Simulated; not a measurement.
C₈H₁₈N₄Si⁺, that is Si(amdMe)2 with one electron fewer. Total charge 1; doublet. Geometry PBE-D4/def2-SVP, that of the neutral singlet; atoms count from 1.

```tsv
atom	x (Å)	y (Å)	z (Å)
Si1	1.063	-0.566	0.011
N2	0.385	-0.388	-1.982
C3	0.893	-0.236	-3.318
C4	-0.644	-1.161	-1.651
C5	-1.574	-1.878	-2.587
N6	-0.657	-1.306	-0.311
C7	-1.636	-2.018	0.461
H8	1.084	-1.200	-3.846
H9	1.861	0.305	-3.280
H10	0.212	0.364	-3.967
H11	-1.267	-2.941	-2.704
H12	-1.581	-1.412	-3.590
H13	-2.609	-1.881	-2.192
H14	-1.343	-1.976	1.527
H15	-1.729	-3.092	0.175
H16	-2.651	-1.564	0.384
N17	0.504	-0.085	1.991
C18	0.635	-0.580	3.334
C19	0.577	1.197	1.650
C20	0.638	2.377	2.577
N21	0.712	1.277	0.312
C22	0.773	2.480	-0.471
H23	1.520	-0.180	3.884
H24	0.749	-1.683	3.306
H25	-0.265	-0.364	3.958
H26	1.691	2.707	2.719
H27	0.220	2.134	3.572
H28	0.080	3.238	2.160
H29	0.912	2.203	-1.533
H30	1.613	3.153	-0.181
H31	-0.168	3.075	-0.409
```

Single mean-field runs in def2-TZVP are fitted with def2-universal-jkfit.

(1) Estimate the Mulliken populations of the heavy atoms from the PBE0/def2-TZVP orbitals of the program.

(2) Where does the spin sit?

(3) And the Mayer bond orders between heavy atoms (over 0.3)?

## Answers

(1) 
| atom | charge (e) | spin (α − β) |
| --- | --- | --- |
| Si1 | 0.44 | 0.69 |
| N2 | -0.24 | 0.08 |
| C3 | -0.36 | 0.00 |
| C4 | 0.26 | 0.04 |
| C5 | -0.40 | 0.01 |
| N6 | -0.14 | 0.02 |
| C7 | -0.36 | 0.00 |
| N17 | -0.24 | 0.08 |
| C18 | -0.36 | 0.00 |
| C19 | 0.26 | 0.04 |
| C20 | -0.40 | 0.01 |
| N21 | -0.14 | 0.02 |
| C22 | -0.36 | 0.00 |
Mulliken values depend strongly on the basis.

(2) Summed by element: Si 0.69, N 0.19, C 0.10, H 0.02, of 1 unpaired in all. Largest on single atoms: Si1 0.69, N2 0.08, N17 0.08.

(3) Si1–N2 0.69 (2.11 Å); Si1–N6 0.89 (1.90 Å); Si1–N17 0.69 (2.11 Å); Si1–N21 0.89 (1.90 Å); N2–C3 0.92 (1.44 Å); N2–C4 1.42 (1.33 Å); C4–C5 0.98 (1.50 Å); C4–N6 1.30 (1.35 Å); N6–C7 0.93 (1.44 Å); N17–C18 0.92 (1.44 Å); N17–C19 1.42 (1.33 Å); C19–C20 0.98 (1.50 Å); C19–N21 1.30 (1.35 Å); N21–C22 0.93 (1.44 Å).
